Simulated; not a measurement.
Isolated molecules relaxed with PBE0-D4/def2-TZVP; ΔE leaves out vibrations. CCSD(T)/CBS is the MP2 limit (def2-TZVPP, def2-QZVPP) plus CCSD(T) − MP2 in def2-TZVPP, frozen cores. This one scheme is used for every species. DFT in def2-TZVPP. B3LYP here is the variant with VWN-RPA as its local correlation; programs differ in this. One conformer a species, not always the lowest.

`C[SiH2]C(N)F` + H₂O → `C[SiH2]C(O)F` + NH₃  (formal hydrolysis of a C–N bond)

```tsv
level	ΔE (kcal/mol)
PBE0-D4	4.1
B3LYP-D4	3.7
HF/def2-TZVPP	1.8
HF/CBS(def2)	1.9
```

Q: What does CCSD(T)/CBS give? (Estimate.)

A: the program gave: +4.6 kcal/mol. The listed levels differ from it by -0.5, -0.9, -2.8, -2.7 kcal/mol.

Largest T1 diagnostic among the species: 0.012.

In def2-TZVPP, CCSD(T) changes the Hartree–Fock value by +2.0 kcal/mol (the triples alone add +0.2 kcal/mol) and MP2 changes it by +3.0 kcal/mol. The D4 term adds +0.8 kcal/mol with B3LYP and +0.4 kcal/mol with PBE0; it sums over pairs of atoms, weighted by their polarisabilities, and B3LYP, whose exchange is more repulsive, gets the larger term.

CCSD(T)/CBS has its own doubt, a few kJ/mol and more with outer-core shells, so smaller differences from it don't rank the levels.

Wall times of runs on species here (3 to 13 atoms): PBE0-D4/def2-TZVPP single point (4 runs), 0.2 to 3 s each; CCSD(T)/def2-TZVPP single point (4 runs), 0.3 s to 3.7 min each. They ran on 2 to 4 threads of various AMD EPYC and Arm Neoverse processors (where recorded). Some hosts were shared, and the program was a development build.
